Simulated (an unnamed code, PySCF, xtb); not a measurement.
Donor–acceptor adduct: BFH2 (SMILES BF) (first 4 atoms) with H2O (SMILES O); geometry from B3LYP-D3(BJ)/def2-TZVP, rigid monomers moved along the line of their centres of mass till B1···O5 is 2.03 Å.
(charge 0, multiplicity 1):
```xyz
7

B     -0.32078     0.54307     1.32238
F     -0.58586    -0.69213     0.77600
H      0.71386     1.04777     0.98143
H     -1.28113     1.23265     1.53136
O      0.17341     0.13658     3.25204
H      0.91819    -0.48084     3.22596
H     -0.57455    -0.34131     3.63773
```

Counterpoise-corrected where a basis set is named; no monomer relaxation. Rows marked so take none.

Correlated levels freeze the cores. Rows in 3-21G carry no dispersion term and start afresh at each structure.

Codes used: unnamed code; PySCF for 3-21G rows; xtb for the GFN methods. Each number belongs to the level named beside it.

One of these levels gives -1355.2 meV for the interaction energy. Which one is it?
A. SCS-MP2/aug-cc-pVDZ
B. HF/aug-cc-pVDZ
C. B3LYP/3-21G (no counterpoise)
D. GFN2-xTB

C, B3LYP/3-21G (no counterpoise). The others give -628.9 (GFN2-xTB), -460.7 (HF/aug-cc-pVDZ), -516.7 (SCS-MP2/aug-cc-pVDZ)
